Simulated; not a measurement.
Trial structure: [GeH2]+, start shape: bent 90.

```xyz
3

Ge     0.0000     0.0000    -0.7152
H      1.0729     0.0000     0.3576
H     -1.0729     0.0000     0.3576
```
Charge +1, spin multiplicity 2.

The numbers are results of Hartree-Fock/def2-TZVP, unrestricted as run, not measurements.

After 5 energy evaluations the energy has fallen by 13.1 kcal/mol and the intended bonds are there, in a shape that is bent, 121°. The end point (C2v): minimum.

Final distances Ge1–H2 1.532 Å, Ge1–H3 1.532 Å; angles at Ge1 121°.

At the end point <S²> = 0.76. Bonds are judged by distance (1.2 times the sum of covalent radii, 1.32 for bridging hydrogen, 1.5 where pieces are held stiffly; atoms across a flat four-ring of two O, N, S or halogen bridges, and doubly bridged s-block atoms, are not joined).
